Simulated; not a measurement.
Reactions of CH₈AlBOSi, SMILES `BCO[SiH2][AlH2]`.

Computed with an electronic-structure code on PBE0-D4/def2-TZVP structures; ΔE is electronic, products minus reactants. CBS: MP2 limit from def2 TZ/QZ plus the TZ coupled-cluster correction, frozen cores. This one scheme is used for every species. Functionals use def2-TZVPP. B3LYP here is the variant with VWN-RPA as its local correlation; programs differ in this. For Ge outer-core shells are correlated without core-valence functions, which leaves a few kJ/mol of doubt a bond. Scalar relativity is left out up to krypton. One conformer a species, not always the lowest. Close contacts that the SMILES don't draw, and that count in the energies: Al···Cl 2.52 Å in `C[SiH](Cl)[SiH2][AlH2]`; O···B 1.68 Å in `BCO`; Al···S 2.51 Å in `N=CS[CH2][AlH2]`.

```csv
reaction,B3LYP-D4 (kJ/mol),PBE0-D4 (kJ/mol),ωB97M-V (kJ/mol)
`BCO[SiH2][AlH2]` + `CC(N)=S` → `CC(=S)[NH][AlH2]` + `BCO[SiH3]`,-104,-88,-108
`BCO[SiH2][AlH2]` + `C=C(N)Cl` → `N/C(Cl)=[CH]/[AlH2]` + `BCO[SiH3]`,-44,-35,-49
`BCO[SiH2][AlH2]` + `NC(F)S` → `BNC(F)S` + `CO[SiH2][AlH2]`,-143,-139,-142
`BCO[SiH2][AlH2]` + `C[SiH2]Cl` → `C[SiH](Cl)[SiH2][AlH2]` + `BCO`,45,12,31
`BCO[SiH2][AlH2]` + H₂ → `[AlH2][SiH3]` + `BCO`,58,40,46
`BCO[SiH2][AlH2]` + `CSC=N` → `N=CS[CH2][AlH2]` + `BCO[SiH3]`,-12,-8,-21
`BCO[SiH2][AlH2]` + `[SiH3]S` → `BC[SiH2]S` + `O[SiH2][AlH2]`,-113,-121,-120
`BCO[SiH2][AlH2]` + NH₃ → `N[SiH2][AlH2]` + `BCO`,46,32,34
`BCO[SiH2][AlH2]` + `S[CH2][GeH3]` → `BS[CH2][GeH3]` + `CO[SiH2][AlH2]`,-113,-115,-110
`BCO[SiH2][AlH2]` + `C=N` → `BCN=C` + `O[SiH2][AlH2]`,-41,-45,-42
```

Problem. Give the CCSD(T)/CBS values in the same order. (An estimate is asked.)

Solution. The program gave: -107, -42, -145, 34, 50, -17, -124, 38, -115, -45 kJ/mol.

Largest T1 diagnostic: 0.017, for `CC(=S)[NH][AlH2]`.

Wall times of runs on species here (2 to 13 atoms): PBE0-D4/def2-TZVPP single point (25 runs), 0.05 to 4.8 s each on 2 to 4 threads; B97M-V/def2-TZVPP single point (18 runs), 0.15 to 17 s each on 2 threads; PBE0-D4/def2-TZVP relaxation (25 runs), 0.15 s to 1.9 min each on 2 to 4 threads; PBE0-D4/def2-TZVP vibrational analysis (18 runs), 0.15 s to 3.5 min each on 2 threads. They ran on various AMD EPYC, Arm Neoverse and Intel Xeon processors (where recorded). Some hosts were shared, so the times are rough. The program was a development build.
